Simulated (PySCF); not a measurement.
PBE against CAM-B3LYP for molecules with a metal or metalloid centre: dipole moment.

Values in D, from PySCF. Where two bases are given, the first is that of PBE. CAM-B3LYP is a level with its own limits.

```tsv
system	basis	PBE	CAM-B3LYP	PBE − CAM-B3LYP
N[SiH2]C#C[Si](O)(O)O singlet	def2-TZVP	1.16	1.11	0.05
In(F)(nPr)2 singlet	def2-SVP	2.86	3.16	-0.30
Te(Me)(OMe) singlet	def2-TZVP	1.63	1.81	-0.18
Sn(H)(OH)(OEt)2 singlet	def2-SVP	0.98	1.19	-0.21
Si(F)(Cl)(Br)(Et) singlet	def2-TZVP	2.25	2.33	-0.08
F[SiH2][SiH2][Ge]([Cl])([Cl])[Cl] singlet	def2-TZVP	1.59	1.69	-0.10
Se(SeH)2 singlet	def2-TZVP	0.43	0.42	0.02
In(OH)(SeH)2 singlet	def2-TZVP	1.56	1.76	-0.20
Y(F)3 singlet	def2-TZVP	0.02	0.02	0.00
Ga(Cl)2(OSiH3) singlet	def2-TZVP	0.68	0.77	-0.09
C[B](C)[Ge]([Cl])([Cl])[Cl] singlet	def2-TZVP	4.00	4.05	-0.05
Se(H)(OH) singlet	def2-TZVP	1.55	1.68	-0.13
Si(Cl)(Me)2(Ph) singlet	def2-SVP	1.70	1.76	-0.06
C[Si](C)([O][GeH3])O[Si](O)(O)O singlet	def2-SVP	2.96	3.25	-0.29
B(Cl)(F)(GeH3) singlet	def2-TZVP	0.47	0.64	-0.16
C[Si](O)(O)[CH2][GeH3] singlet	def2-TZVP	0.87	0.96	-0.10
B(Me)2(OEt) singlet	def2-SVP	1.55	1.62	-0.07
Se(SMe)(GeH3) singlet	def2-TZVP	1.61	1.71	-0.10
Si(OH)2(OMe)(SeH) singlet	def2-TZVP	1.19	1.19	0.00
Si(F)(OH)2(SH) singlet	def2-TZVP	1.36	1.41	-0.05
Te(Br)2 singlet	def2-TZVP	1.43	1.71	-0.27
C=Cc1cccc([SiH3])c1 singlet	def2-SVP	0.63	0.56	0.07
OB(O)CB(O)O singlet	def2-TZVP	1.32	1.37	-0.05
[SiH3][SiH2]Br singlet	def2-TZVP	1.31	1.52	-0.21
```

The mean difference from CAM-B3LYP is -0.11 D (median -0.09) and the mean absolute one 0.12 D (median 0.09); PBE lies above in 4 and below in 20 of 24 cases. It is closest for Y(F)3 singlet (0.00), Si(OH)2(OMe)(SeH) singlet (0.00), Se(SeH)2 singlet (0.02) and furthest off for In(F)(nPr)2 singlet (-0.30), C[Si](C)([O][GeH3])O[Si](O)(O)O singlet (-0.29), Te(Br)2 singlet (-0.27).
